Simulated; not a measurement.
C2H4GaNO, SMILES `O[C]1([GaH2])C=N1`. Charge 0, multiplicity 1.

Cartesian coordinates in Å:
```
O -1.3948 0.8575 -0.2814
C -0.1716 0.2032 -0.1720
Ga 0.1714 -0.5653 1.6095
C 0.5289 -0.1658 -1.3802
N 1.0112 0.8832 -0.8928
H -1.4538 1.2854 -1.1438
H -0.8456 -0.3741 2.7810
H 1.5140 -1.3611 1.7599
H 0.6403 -0.7630 -2.2802
```

(1) What are the harmonic wavenumbers in cm⁻¹ at PBE0-D4/def2-TZVP (finite differences of forces, unscaled)? (Best estimate.)

(2) Is this a minimum?

(3) Give the ideal-gas thermochemistry at 298.15 K and 1 bar (rigid rotor, harmonic oscillator; point group C1, symmetry number 1).

(4) And at 400, 500, 600, 800 and 1000 K?

Results:

(1) The calculation gave: 101, 182, 213, 251, 315, 464, 480, 544, 613, 702, 741, 830, 1016, 1077, 1275, 1331, 1739, 1979, 1996, 3184, 3797.

(2) Yes, all 21 modes are real.

(3) Zero-point energy 136.5 kJ/mol; H(298) − E = 156.8 kJ/mol; entropy 341.4 J/(mol·K), of which translation 169.3, rotation 112.5, vibration 59.6; G(298) − E = 55.1 kJ/mol.

(4) 
```json
{"T (K)": "400", "H − E (kJ/mol)": "168.4", "S (J/mol/K)": "374.6", "G − E (kJ/mol)": "18.6"}
{"T (K)": "500", "H − E (kJ/mol)": "181.3", "S (J/mol/K)": "403.3", "G − E (kJ/mol)": "-20.4"}
{"T (K)": "600", "H − E (kJ/mol)": "195.4", "S (J/mol/K)": "429.0", "G − E (kJ/mol)": "-62.0"}
{"T (K)": "800", "H − E (kJ/mol)": "226.2", "S (J/mol/K)": "473.2", "G − E (kJ/mol)": "-152.4"}
{"T (K)": "1000", "H − E (kJ/mol)": "259.6", "S (J/mol/K)": "510.4", "G − E (kJ/mol)": "-250.8"}
```

Wall times of runs on this molecule (9 atoms): PBE0-D4/def2-TZVP vibrational analysis, 2.2 min; PBE0-D4/def2-TZVP relaxation, 2.2 min. They ran on 4 threads of Arm Neoverse V1. The hosts were shared, so the times are rough. The program was a development build.
